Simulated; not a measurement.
Results of a calculation; reference values are marked as such.
Species: Pd V. Configuration: [Ar] 3d10 4s1 4p6 4d6 4f1 (not the ground configuration).

Level of theory: Dirac Kohn-Sham, PBEsol, spin-unpolarised, spherical densities, finite nucleus; open shells are shared between the two j in proportion to 2j + 1; Fermi nuclear charge, rms radius 4.5318 fm (a radial shooting solver on a logarithmic mesh with Libxc functionals).

Energy parts (Ry):
part                        energy
total                 -10071.04025
kinetic                10518.15886
electron-nucleus      -24209.14896
Hartree                 3898.22915
exchange-correlation    -278.27931

Orbitals (lengths in bohr, moments of r in powers of bohr; r(max) is where P^2 peaks; r(90%) holds 90 % of the orbital's charge):
orbital      occ.  eigenvalue (Ry)   <1/r>     <r^2>   r(max)  r(90%)
1s1/2           2        -1779.462   48.22  0.001372  0.02066  0.0572
2s1/2           2        -264.2912   11.08   0.02252   0.1170   0.214
2p1/2           2        -245.5829   11.07   0.01686  0.09052   0.192
2p3/2           4        -233.8757   10.43   0.01819  0.09469   0.199
3s1/2           2        -51.89635   3.863    0.1645   0.3420   0.559
3p1/2           2        -44.51151   3.769    0.1601   0.3285   0.560
3p3/2           4        -42.46671   3.614    0.1694   0.3382   0.575
3d3/2           4        -29.38199   3.448    0.1505   0.2803   0.563
3d5/2           6        -28.97357   3.408    0.1533   0.2832   0.568
4s1/2           1        -11.11768   1.501    0.9630   0.8431    1.33
4p1/2           2         -8.76520   1.393     1.095   0.8794    1.44
4p3/2           4         -8.40667   1.347     1.154   0.9026    1.47
4d3/2         2.4         -4.72543   1.101     1.676    1.015    1.82
4d5/2         3.6         -4.67516   1.090     1.704    1.023    1.84
5s1/2           0         -3.29310  0.6070     5.272    2.001    3.09
5p1/2           0         -2.67398  0.5387     6.625    2.228    3.48
5p3/2           0         -2.61256  0.5255     6.914    2.282    3.55
5d3/2           0         -1.74092  0.4063     11.63    2.974    4.62
5d5/2           0         -1.73281  0.4042     11.75    2.992    4.65
4f5/2    0.428571         -1.54407  0.5079     7.454    2.018    4.00
4f7/2    0.571429         -1.54303  0.5069     7.473    2.022    4.00
5f5/2           0         -0.92345  0.2880     30.78    5.317    7.61
5f7/2           0         -0.92288  0.2877     30.82    5.321    7.61

The highest occupied level is 4f7/2 at -20.994 eV. The configuration is held as typed, so some empty levels lie below it. The electron density at the nucleus is 1.324e+05 e/bohr^3.

Run on one thread of a shared host, so times are rough (Arm Neoverse V2): 0.13 s of CPU time, 0.13 s wall, 14 iterations on 2189 mesh points.
